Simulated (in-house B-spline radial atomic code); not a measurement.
PBE hybrid excitations of U⁶⁺

Method: PBE hybrid with 0.3 exact exchange. Computed with a B-spline radial code for spherical atoms: linear response of the closed shell [Xe] 4f14 5d10 6s2 6p6 with the functional's adiabatic kernel; scalar-relativistic (spin-free one-electron X2C), finite nucleus, no spin-orbit coupling, no double excitations, S, P, D and F terms only; shells from n = 4 respond. Only terms of natural parity with L up to 3 were computed.

Spin-orbit coupling is strong here, so these LS terms don't match observed levels.

Command:
```bash
python run_td.py task.json out
```
Settings (radii: box in bohr, nucleus in fm):
```
Z                        92
electrons                86
configuration            [Xe] 4f14 5d10 6s2 6p6
hamiltonian              x2c
method                   pbeh
box_radius               14.35
exact_exchange_fraction  0.3
rms_radius               5.8571
intervals                69
```

Cost of the run: 8.6 s on 1 thread of Arm Neoverse N1, with other jobs on the host.

The lowest states, in the order of their Tamm-Dancoff energies; the method's threshold (minus the highest occupied level) is 88.53 eV. Labels give the largest channel, * marks a mixed state, and oscillator strengths are full-response dipole values. Semilocal kernels can invert the small singlet-triplet splittings of Rydberg terms. Energies in eV:

```json
{"state": "6p → 5f 3D", "full response": "13.955", "Tamm-Dancoff": "14.028", "oscillator strength": "-"}
{"state": "6p → 5f 1D", "full response": "17.127", "Tamm-Dancoff": "17.383", "oscillator strength": "-"}
{"state": "6p → 6d 3P", "full response": "28.586", "Tamm-Dancoff": "28.653", "oscillator strength": "-"}
{"state": "6p → 6d 3F", "full response": "28.989", "Tamm-Dancoff": "29.097", "oscillator strength": "-"}
{"state": "6p → 6d 1F", "full response": "30.77", "Tamm-Dancoff": "30.80", "oscillator strength": "-"}
{"state": "6p → 6d 1P", "full response": "35.38", "Tamm-Dancoff": "36.19", "oscillator strength": "4.35"}
{"state": "6p → 7s 3P", "full response": "37.10", "Tamm-Dancoff": "37.11", "oscillator strength": "-"}
{"state": "6p → 7s 1P", "full response": "37.89", "Tamm-Dancoff": "38.02", "oscillator strength": "2.95"}
{"state": "6s → 5f 3F", "full response": "43.30", "Tamm-Dancoff": "43.35", "oscillator strength": "-"}
{"state": "6s → 5f 1F", "full response": "45.00", "Tamm-Dancoff": "45.04", "oscillator strength": "-"}
{"state": "6p → 7p 3S", "full response": "45.69", "Tamm-Dancoff": "45.70", "oscillator strength": "-"}
{"state": "6p → 7p 3D", "full response": "46.36", "Tamm-Dancoff": "46.37", "oscillator strength": "-"}
{"state": "6p → 7p 1D", "full response": "?", "Tamm-Dancoff": "?", "oscillator strength": "-"}
{"state": "6p → 7p 1S", "full response": "48.38", "Tamm-Dancoff": "48.53", "oscillator strength": "-"}
{"state": "6p → 6f 3D", "full response": "?", "Tamm-Dancoff": "?", "oscillator strength": "-"}
{"state": "6p → 6f 1D", "full response": "55.36", "Tamm-Dancoff": "55.37", "oscillator strength": "-"}
```

(1) Where does 6p → 7p 1D lie?

(2) Where does 6p → 6f 3D lie?

(3) How large is the singlet-triplet splitting of 6p → 5f (D terms) in Tamm-Dancoff?

(4) What polarisabilities and dispersion coefficient does the method give?

Answers

(1) At 46.67 eV in full response, 46.68 eV in Tamm-Dancoff.

(2) At 54.64 eV in full response, 54.65 eV in Tamm-Dancoff.

(3) 3.36 eV, from the unrounded values.

(4) Dipole 4.925 bohr³, quadrupole 15.6 bohr⁵, C6 29.42 hartree·bohr⁶ for two such species.
